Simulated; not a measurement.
Species: Cf5+. Configuration: [Rn] 5f7. All-electron calculation, Dirac Kohn-Sham, exchange-only PBE, spin-unpolarised, spherical densities, finite nucleus; open shells fill j = l - 1/2 first; Fermi nuclear charge, rms radius 5.84 fm (estimated from 0.836 A^(1/3) + 0.57 fm). Program: a radial shooting solver on a logarithmic mesh with Libxc functionals.

Radial electron density D(r) = 4 pi r^2 rho(r):

```
   r/bohr * D(r) (the largest magnitude, 191, reaches the edge; | marks zero)
 0.001901 |                  *
 0.002536 |                         *
 0.003409 |                                *
 0.004547 |                                      *
 0.006113 |                                           *
 0.008153 |                                             *
  0.01087 |                                          *
  0.01462 |                                       *
   0.0195 |                                        *
  0.02622 |                                               *
  0.03497 |                                                      *
  0.04664 |                                                    *
   0.0627 |                                             *
  0.08363 |                                                *
   0.1124 |                                                      *
     0.15 |                                         *
      0.2 |                                  *
   0.2689 |                                        *
   0.3587 |                           *
   0.4822 |              *
   0.6432 |            *
   0.8647 |        *
    1.153 |    *
    1.538 |  *
    2.068 |*
    2.758 *
    3.709 *
    4.946 *
```

D(r) has 4 maxima, at r = 0.00777, 0.0385, 0.108, 0.263 bohr, and minima at 0.0165, 0.0674, 0.189 bohr, inside which lie 2.11, 10.81, 30.22 electrons.

Timing: the calculation behind this took 0.2 s on one thread (processor not recorded).
